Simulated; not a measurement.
Polarisabilities and homonuclear dispersion coefficients (atomic units). Calculated with a radial shooting solver on a logarithmic mesh with Libxc functionals: scalar-relativistic Kohn-Sham, exchange-only LDA, spin-unpolarised, spherical densities, finite nucleus; Fermi nuclear charge, rms radius of each element as measured or else 0.836 A^(1/3) + 0.57 fm. Response by self-consistent Sternheimer equations with the Hartree and adiabatic exchange-only LDA kernel, the relativistic mass of each level held fixed and spin-orbit coupling left out. For heavy and open-shell atoms this level of theory can miss by tens of per cent. "Uncoupled" leaves out the induced potential. Quadrupole and octupole values are given only where no p, d or f shell is open.

| species | configuration | alpha1 (bohr^3) | alpha1, uncoupled | alpha2 (bohr^5) | alpha3 (bohr^7) | C6 | C8 | recommended alpha1 |
|---|---|---|---|---|---|---|---|---|
| Ba | [Xe] 6s2 | 264.2 | 521.9 | 9559 | 314400 | 5102 | 868800 | 272 +/- 10 |
| Pa+ | [Rn] 5f2 7s2 | 86.60 | 214.9 | - | - | 1158 | - | - |
| Lr+ | [Rn] 5f14 7s2 | 48.06 | 85.44 | 679.4 | 7488 | 494.5 | 29640 | - |
| Bk | [Rn] 5f9 7s2 | 135.4 | 269.6 | - | - | 2040 | - | 125 +/- 25 |
| Sr+ | [Kr] 5s1 | 81.88 | 117.3 | 1510 | 20480 | 679.4 | 56030 | - |
| Sc | [Ar] 3d1 4s2 | 124.9 | 252.6 | - | - | 1570 | - | 97 +/- 10 |
| Hs | [Rn] 5f14 6d6 7s2 | 49.73 | 108.8 | - | - | 631.0 | - | 36 +/- 4 |
| Ta+ | [Xe] 4f14 5d3 6s1 | 42.71 | 76.48 | - | - | 370.0 | - | - |

Recommended values: Schwerdtfeger and Nagle, table of static dipole polarisabilities (2023 update), measured or computed.

Beside tabulated values, note that spin-unpolarised runs miss the spin-polarisation part of the exchange energy of open shells.

Run times: 8 timed runs behind this needed 0.62 to 5.9 s of wall time each (median 1.8 s), on one thread (processor not recorded).
